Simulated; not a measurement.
Reactions of C2H8AlN (`[CH3][Al]([CH3])[NH2]`).

Isolated molecules relaxed with PBE0-D4/def2-TZVP; ΔE leaves out vibrations. CCSD(T)/CBS is the MP2 limit (def2-TZVPP, def2-QZVPP) plus CCSD(T) − MP2 in def2-TZVPP, frozen cores. This one scheme is used for every species. Functionals use def2-TZVPP. Each species was taken in one conformer, which may not be the lowest. Close contacts that the SMILES don't draw, and that count in the energies: S···Al 2.52 Å in `[CH3][Al]([CH3])[CH2]S`.

| reaction | CCSD(T)/CBS(def2) (kJ/mol) |
| --- | --- |
| `[CH3][Al]([CH3])[NH2]` + CH₃SH → `[CH3][Al]([CH3])[CH2]S` + NH₃ | 80 |
| `[CH3][Al]([CH3])[NH2]` + `CC(C)S` → `CC(C)[S][Al]([CH3])[CH3]` + NH₃ | -22 |
| `[CH3][Al]([CH3])[NH2]` + `C=O` → `[CH3][Al]([NH2])[CH]=O` + CH₄ | ? |
| `[CH3][Al]([CH3])[NH2]` + NH₃ → `[CH3][Al]([NH2])[NH2]` + CH₄ | -92 |
| `[CH3][Al]([CH3])[NH2]` + `BC(=N)F` → `[CH3][Al]([NH2])[C](=N)F` + `BC` | -18 |
| `[CH3][Al]([CH3])[NH2]` + HCl → `[CH3][Al]([NH2])[Cl]` + CH₄ | -180 |
| `[CH3][Al]([CH3])[NH2]` + H₂O → `[CH3][Al]([NH2])[OH]` + CH₄ | -141 |
| `[CH3][Al]([CH3])[NH2]` + HCl → `[CH3][Al]([CH3])[Cl]` + NH₃ | ? |

(1) Fill in the missing values. (Best estimate.)

Largest T1 diagnostic: 0.015, for `C=O`.

Results:

(1) Computed: `[CH3][Al]([CH3])[NH2]` + `C=O` → `[CH3][Al]([NH2])[CH]=O` + CH₄: +8.5 kJ/mol; `[CH3][Al]([CH3])[NH2]` + HCl → `[CH3][Al]([CH3])[Cl]` + NH₃: -80.0 kJ/mol.

Wall-clock times of runs on species here (2 to 20 atoms): PBE0-D4/def2-TZVPP single point (18 runs), 0.2 to 5 s each on 2 to 4 threads, plus one NVIDIA H100 GPU for one of the runs; PBE0-D4/def2-TZVP vibrational analysis (16 runs), 0.8 s to 3.8 min each on 2 to 4 threads. They ran on various AMD EPYC, Arm Neoverse and Intel Xeon processors (where recorded). Some hosts and some GPUs were shared, so the times are rough. The program was a development build.
